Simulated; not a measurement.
Species: C3+. Configuration: [He] 2s1 (the NIST ground configuration).

Method: scalar-relativistic Kohn-Sham, PBE, spin-unpolarised, spherical densities, point nucleus; without spin polarisation the odd electron is poorly described; computed with a radial shooting solver on a logarithmic mesh with Libxc functionals.

Energy parts (hartree):
| part | energy |
|---|---|
| total | -34.70686 |
| kinetic | 34.67663 |
| electron-nucleus | -74.80500 |
| Hartree | 9.32863 |
| exchange-correlation | -3.90712 |

Orbitals (lengths in bohr, moments of r in powers of bohr; r(max) is where P^2 peaks):
orbital	occ.	eigenvalue (hartree)	<1/r>	r(max)
1s	2	-12.19650	5.666	0.1737
2s	1	-2.06185	1.135	1.081
2p	0	-1.76775	1.063	0.9501

The highest occupied level is 2s at -56.106 eV. For comparison, the ionisation energy in NIST's Atomic Spectra Database is 64.494 eV (measured). In exact Kohn-Sham theory the highest level is minus the ionisation energy, but local and semilocal functionals leave it too shallow, through self-interaction and a potential that decays too fast; potentials with the right tail come closer. The density falls to 0.001 e/bohr^3 at r = 2.46 bohr. Summed over all electrons, <r^2> = 2.123 bohr^2, which gives a Langevin (diamagnetic) susceptibility term of -1.68 x 10^-6 cm^3/mol.

Run time: the calculation behind this needed 0.06 s of wall time on one thread (processor not recorded).
